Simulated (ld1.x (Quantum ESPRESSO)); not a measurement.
**Pseudopotential generation for hydrogen (H): ultrasoft, PBE, scalar-relativistic.**

ld1.x (Quantum ESPRESSO) 7.5 input, shortened:

```
&input
   title='H', zed=1., rel=1, dft='PBE', iswitch=3,
   config='1s1 2p-2'
 /
 &inputp
   pseudotype=3, tm=.true., lloc=-2, rcloc=0.65,
   nlcc=.false.
 /
3
1S  1  0   1.00   0.00  0.60  0.75  0.0
1S  1  0   0.00   1.80  0.60  0.75  0.0
2P  2  1  -2.00   0.05  0.60  0.75  0.0
 &test
   configts(1)='1s1'
 /
```

All-electron outer shells of the reference configuration (PBE, scalar-relativistic, ld1.x):

```tsv
shell	level (eV)	outermost node (bohr)	outermost maximum (bohr)
1s	-6.49	–	1.03
```

(1) Estimate the cutoffs (Ry, on a coarse ladder) from which the occupation-weighted sum of valence levels, in a spherical-Bessel basis at the reference potential, stays within 10 and 1 mRy of its value at 400 Ry.

(2) Does the potential have ghost states?

(3) Is the overlap operator S = 1 + Σ q|β⟩⟨β| positive definite (Bessel basis up to 400 Ry)?

## Answers

(1) 30 Ry and 55 Ry.

(2) No extra level below or beside the all-electron valence levels (s, p, d, f tested).

(3) Yes: its lowest eigenvalue is 0.93 (p channel).

The calculation behind this took 0.24 s of wall time on one thread (processor not recorded).
